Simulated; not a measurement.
Ag(CO)Br (AgCBrO). The state is a singlet with charge 0. Geometry PBE0-D4/def2-SVP, basis def2-TZVP.

Cartesian coordinates in Å:
```
Ag -0.1614 0.6611 0.1281
C 0.2832 -1.2632 -0.2749
O 0.5441 -2.3390 -0.4840
Br -0.6659 2.9412 0.6308
```

| run | HOMO (eV) | LUMO (eV) |
| --- | --- | --- |
| A | -6.48 | -3.42 |
| B | -7.06 | -2.90 |
| C | -6.17 | -3.44 |
| D | -8.20 | -1.64 |
| E | -9.80 | -0.38 |
| F | -6.25 | -3.54 |

In the def2 sets Ag takes a core potential; there is no spin–orbit coupling. LC-ωPBE has ω = 0.4 bohr⁻¹. B3LYP takes the VWN-RPA correlation.

Problem. The runs used B3LYP, BHLYP, LC-ωPBE, PBE, r2SCAN, revPBE. Estimate which is which.

Solution. A r2SCAN (0 % exact exchange); B B3LYP (20 % exact exchange); C revPBE (0 % exact exchange); D BHLYP (50 % exact exchange); E LC-ωPBE (range-separated); F PBE (0 % exact exchange). Exact exchange lowers occupied and raises empty levels; among semilocal functionals meta-GGAs tend to open the gap a little, and such runs are hard to tell apart. The gap grows from 2.71 eV (PBE) to 9.42 eV (LC-ωPBE).

Timing: 6 timed runs behind this (inputs of 4 atoms) took 0.95 to 2.2 s of wall time each (median 1.4 s), on 4 threads of Arm Neoverse V2. Among them: LC-wPBE/def2-TZVP single point, 1.4 s. The hosts were shared, and the program was a development build.
